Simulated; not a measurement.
The input (input.yaml):

```yaml
crystal:
  periodic: [false, false, false]
  atoms:
    - { symbol: Hf, position_ang: [-0.008303, -0.174895, -0.80705] }
    - { symbol: Cl, position_ang: [1.811508, -1.327847, 0.19777] }
    - { symbol: F, position_ang: [0.000194, -0.600668, -2.672672] }
    - { symbol: F, position_ang: [-1.709796, -0.752336, -0.129549] }
    - { symbol: F, position_ang: [0.173178, 1.733099, -0.688251] }
    - { symbol: H, position_ang: [0.176015, 0.339403, 2.100393] }
    - { symbol: H, position_ang: [-0.442795, 0.783344, 1.999259] }
basis:
  gaussian: { orbitals: def2-SVP }
hamiltonian:
  xc: blyp
  dispersion: d4
neb:
  order_check: false
  images: 7
  f_tol: 0.05
  max_iterations: 60
  initial_path: linear
  final_atoms:
    - { symbol: Hf, position_ang: [0.18080809, 0.37503385, -0.7265165] }
    - { symbol: Cl, position_ang: [2.29567551, 0.09244171, 0.31243793] }
    - { symbol: F, position_ang: [-0.60756352, -1.31043382, -1.19893625] }
    - { symbol: F, position_ang: [-1.01860718, 1.43922055, 0.33422347] }
    - { symbol: F, position_ang: [0.46093007, 1.32724353, -2.36320652] }
    - { symbol: H, position_ang: [-0.41403932, -1.25724794, 1.78534731] }
    - { symbol: H, position_ang: [-0.89720266, -0.66615788, 1.85655056] }
```

Launched with:

```bash
$ dft run input.yaml --threads 2 --pin off --max-ram 3072MiB --backend cpu --events-out ev --progress --plain --runs-dir out
```

Hardware: 2 threads of Arm Neoverse V2 (shared host).

Task: Roughly how long does this run take, and how much memory?

Result: 2.1 min, with a peak of 0.19 GiB, for 8 band iterations.
